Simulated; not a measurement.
cis-[Ti(NCS)2(en)2]+ (C₆H₁₆N₆S₂Ti⁺). Total charge 1; doublet. Geometry r2SCAN-D4/def2-SVP.

| atom | x (Å) | y (Å) | z (Å) |
| --- | --- | --- | --- |
| C1 | -2.7096 | 1.1179 | -1.9907 |
| C2 | 1.9854 | 2.4475 | -1.6199 |
| C3 | -1.0369 | -2.4696 | -0.9195 |
| C4 | 0.3970 | -2.5224 | -1.4107 |
| C5 | -0.1662 | 1.3857 | 2.5617 |
| C6 | 1.2979 | 1.1846 | 2.2210 |
| N7 | -1.6933 | 0.7621 | -1.4366 |
| N8 | 1.1901 | 1.7160 | -1.0730 |
| N9 | -1.1137 | -1.5446 | 0.2377 |
| N10 | 0.8409 | -1.1445 | -1.7104 |
| N11 | -0.9227 | 1.5477 | 1.3020 |
| N12 | 1.4203 | 0.0359 | 1.2902 |
| S13 | -4.0404 | 1.5628 | -2.7158 |
| S14 | 3.0310 | 3.4054 | -2.3155 |
| Ti15 | -0.0807 | 0.3980 | -0.4030 |
| H16 | -0.8061 | -2.0300 | 1.0854 |
| H17 | -2.0933 | -1.2960 | 0.4004 |
| H18 | -1.4014 | -3.4813 | -0.6737 |
| H19 | -1.6892 | -2.0608 | -1.7076 |
| H20 | 1.0556 | -2.9295 | -0.6242 |
| H21 | 0.4839 | -3.1931 | -2.2820 |
| H22 | 0.4574 | -0.8398 | -2.6133 |
| H23 | 1.8563 | -1.0944 | -1.8267 |
| H24 | -0.7941 | 2.4981 | 0.9341 |
| H25 | -1.9307 | 1.4605 | 1.4558 |
| H26 | -0.2913 | 2.2441 | 3.2429 |
| H27 | -0.5620 | 0.4986 | 3.0856 |
| H28 | 1.6869 | 2.0720 | 1.6967 |
| H29 | 1.8955 | 1.0479 | 3.1380 |
| H30 | 1.3892 | -0.8397 | 1.8205 |
| H31 | 2.3443 | 0.0611 | 0.8504 |

Single mean-field runs in def2-TZVP are fitted with def2-universal-jkfit. Another isomer (doublet) lies 0.51 eV lower at PBE0-D4/def2-TZVP; other spin states weren't run for this one.

(1) Estimate the α-spin orbital energies around the gap (eV) with HF/STO-3G, PBE-D4/def2-SVP, PBE-D4/def2-TZVP, r2SCAN-D4/def2-TZVP, PBE0-D4/def2-TZVP.

Results:

(1) 
| orbital | HF/STO-3G | PBE-D4/def2-SVP | PBE-D4/def2-TZVP | r2SCAN-D4/def2-TZVP | PBE0-D4/def2-TZVP |
| --- | --- | --- | --- | --- | --- |
| HOMO−5 | -13.90 | -11.15 | -11.21 | -11.56 | -12.78 |
| HOMO−4 | -8.84 | -8.82 | -8.95 | -9.17 | -10.21 |
| HOMO−3 | -8.17 | -8.68 | -8.80 | -9.06 | -9.91 |
| HOMO−2 | -8.05 | -8.64 | -8.76 | -8.97 | -9.77 |
| HOMO−1 | -7.56 | -8.34 | -8.47 | -8.68 | -9.45 |
| HOMO | -5.85 | -6.46 | -6.57 | -6.95 | -8.42 |
| LUMO | 3.72 | -6.11 | -6.24 | -6.19 | -5.27 |
| LUMO+1 | 3.90 | -6.02 | -6.14 | -6.12 | -5.25 |
| LUMO+2 | 6.48 | -4.39 | -4.61 | -4.02 | -3.86 |
| LUMO+3 | 7.29 | -3.94 | -4.15 | -3.93 | -3.23 |
| LUMO+4 | 7.61 | -3.91 | -4.13 | -3.86 | -3.13 |
| LUMO+5 | 8.14 | -3.31 | -3.75 | -3.28 | -2.88 |
| β HOMO | -7.66 | -8.35 | -8.48 | -8.70 | -9.47 |
| β LUMO | 4.27 | -5.70 | -5.85 | -5.65 | -4.84 |

Time and hardware: 5 timed runs behind this (inputs of 31 atoms) needed 6 to 8.5 s of wall time each (median 6.5 s), on one NVIDIA H100 GPU, with 2 threads of AMD EPYC 7R13. For example: PBE0-D4/def2-TZVP single point, 6 s; PBE-D4/def2-TZVP single point, 6.5 s; r2SCAN-D4/def2-TZVP single point, 8 s; PBE-D4/def2-SVP single point, 8.5 s. Launch command: `dft run in.yaml --threads 2 --pin off --events-out ev --progress --plain --max-ram 31744MiB --backend cuda --devices 0, --max-vram 18GiB`. This isn't a like-for-like benchmark. The hosts and some GPUs were shared with other jobs. The program was a development build.
